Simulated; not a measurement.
cyclo-(Cl2GeNMe)2 (C₂H₆Cl₄Ge₂N₂). The state is a triplet with charge 0. Geometry PBE-D4/def2-SVP, that of the neutral singlet; atoms count from 1.

Cartesian coordinates in Å:
```
Ge -0.544 -1.035 0.645
Cl -1.443 -2.776 -0.280
Cl -0.698 -1.342 2.782
N -1.154 0.572 -0.052
C -2.449 0.882 -0.635
Ge 0.538 1.035 -0.650
Cl 1.468 2.799 0.192
Cl 0.667 1.257 -2.801
N 1.150 -0.532 0.111
C 2.456 -0.884 0.641
H -2.649 0.351 -1.593
H -3.260 0.623 0.076
H -2.529 1.972 -0.826
H 3.088 0.021 0.760
H 2.362 -1.345 1.647
H 2.998 -1.598 -0.017
```

Single mean-field runs in def2-TZVP are fitted with def2-universal-jkfit. At PBE0-D4/def2-TZVP a singlet of charge 0 lies 4.13 eV below the triplet at the same geometry.

(1) Estimate the Mulliken populations from the PBE0/def2-TZVP orbitals of the program.

(2) Where does the spin sit?

(3) And the Mayer bond orders between heavy atoms (over 0.3)?

## Answers

(1) 
```json
{"atom": "Ge1", "charge (e)": "0.58", "spin (α − β)": "0.26"}
{"atom": "Cl2", "charge (e)": "-0.31", "spin (α − β)": "0.09"}
{"atom": "Cl3", "charge (e)": "-0.31", "spin (α − β)": "0.09"}
{"atom": "N4", "charge (e)": "-0.18", "spin (α − β)": "0.47"}
{"atom": "C5", "charge (e)": "-0.30", "spin (α − β)": "0.00"}
{"atom": "Ge6", "charge (e)": "0.58", "spin (α − β)": "0.26"}
{"atom": "Cl7", "charge (e)": "-0.31", "spin (α − β)": "0.09"}
{"atom": "Cl8", "charge (e)": "-0.31", "spin (α − β)": "0.09"}
{"atom": "N9", "charge (e)": "-0.16", "spin (α − β)": "0.50"}
{"atom": "C10", "charge (e)": "-0.30", "spin (α − β)": "0.00"}
{"atom": "H11", "charge (e)": "0.18", "spin (α − β)": "0.05"}
{"atom": "H12", "charge (e)": "0.16", "spin (α − β)": "0.01"}
{"atom": "H13", "charge (e)": "0.16", "spin (α − β)": "0.01"}
{"atom": "H14", "charge (e)": "0.17", "spin (α − β)": "0.02"}
{"atom": "H15", "charge (e)": "0.17", "spin (α − β)": "0.02"}
{"atom": "H16", "charge (e)": "0.17", "spin (α − β)": "0.04"}
```
Mulliken values depend strongly on the basis.

(2) Summed by element: Ge 0.52, Cl 0.36, N 0.97, C 0.00, H 0.15, of 2 unpaired in all. Largest on single atoms: N9 0.50, N4 0.47, Ge6 0.26.

(3) Ge1–Cl2 0.95 (2.17 Å); Ge1–Cl3 0.95 (2.16 Å); Ge1–N4 0.82 (1.85 Å); Ge1–N9 0.82 (1.85 Å); N4–C5 0.94 (1.45 Å); N4–Ge6 0.82 (1.85 Å); Ge6–Cl7 0.95 (2.16 Å); Ge6–Cl8 0.95 (2.17 Å); Ge6–N9 0.82 (1.85 Å); N9–C10 0.94 (1.45 Å).
